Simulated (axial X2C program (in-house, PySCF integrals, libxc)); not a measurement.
TsO: from the spin-free to the two-component result

All values were computed with an in-house all-electron X2C program for linear molecules (integrals from PySCF). Spin-free means the one-electron spin-free X2C Hamiltonian; two-component (2c) means X2C with spin–orbit coupling and atomic mean-field two-electron Coulomb and Gaunt terms, so the difference of the two also holds small scalar two-electron terms. Basis: Ts dyall-cv3z [14s16p11d8f1g], O dyall-av3z [7s6p3d2f] (cores contracted in-house); Gaussian nuclei, density fitting, unrestricted open shells. Masses: Ts 294 u (mass number), O 15.995 u.

Spin-free state: M_S = 1/2, Λ = 1 (beyond evenly filled blocks: π+α, π+β, π-α); fragments Ts + O.

```json
{"level": "PBE0", "Re (Å)": "2.072", "ωe (cm⁻¹)": "602.6", "De (eV)": "2.055", "μ (D)": "-3.54"}
{"level": "LDA", "Re (Å)": "2.058", "ωe (cm⁻¹)": "640.5", "De (eV)": "3.706", "μ (D)": "-3.66"}
```

Dipoles are positive if O is the positive end.

Problem. Within this multiplet, which Ω should lie lowest by the rule for regular and inverted multiplets?

Solution. The open π shell holds three electrons, one hole, so the multiplet is inverted: Ω = Λ + 1/2 = 3/2. The PBE0 2c search agrees.

Two-component determinant lowest at the distance of the search:

Ω = 3/2 (⟨Sz⟩ = 0.57, ⟨Lz⟩ = 0.93 at PBE0); fragments Ts + O.

```
level  Re (Å)  ωe (cm⁻¹)  De (eV)  μ (D)
 PBE0   2.134      539.6    2.106  -5.63
  LDA   2.124      576.4    3.786  -5.44
```

Problem. From the two tables, how do the constants change at the PBE0 level (2c against spin-free)?

Solution. At the PBE0 level Re goes up by 0.062 Å and ωe decreases by 63.0 cm⁻¹; De is not compared, since the atomic limits differ or miss part of their spin–orbit lowering.

One determinant describes the state; a PBE0 search over occupations chose it and may have missed a lower one. Dissociation energies refer to the lowest single-determinant-based atoms at the same level and basis. Density functionals use the spin component along the axis (collinear). The 2c atoms are single determinants rather than J levels; their spin–orbit lowering is only partly caught, and De is too large by that part. This holds for PBE0, LDA. Without a current term, density functionals place determinants with orbital angular momentum somewhat too high.

Cost: 4 timed runs behind this (inputs of 2 atoms) needed 3.1 to 13 s of wall time each, on one thread of Intel Xeon at 2.3 GHz. The hosts were shared, so the times are rough.
